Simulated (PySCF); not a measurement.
HZn (SMILES [ZnH+]), charge +1, singlet, at a GFN2-xTB geometry (such geometries of metal compounds can be far from the true shape).

PySCF was given this input:
```python
from pyscf import gto, scf, dft, tdscf

mol = gto.Mole()
mol.atom = '''
    Zn   -0.00000000   -0.00000000   -0.04856785
    H     0.00000000    0.00000000    1.45703564
'''
mol.basis = '6-31g*'
mol.charge = 1
mol.verbose = 4
mol.build()

mf = dft.RKS(mol)
mf.xc = 'pbe0'
mf.kernel()
td = mf.TDDFT()
td.nstates = 5
td.kernel()
td.analyze()
```

Question: What does this run give for the HOMO-LUMO gap, HOMO energy, lowest excitation energy found, number of basis functions, nuclear repulsion energy, total energy?

Answer: 
| Quantity | Result |
|---|---|
| HOMO-LUMO gap | 6.46 eV |
| HOMO energy | -16.28 eV |
| lowest excitation energy found | 6.06 eV |
| number of basis functions | 36 |
| nuclear repulsion energy | 10.5442 Eh |
| total energy | -1779.055864 Ha |
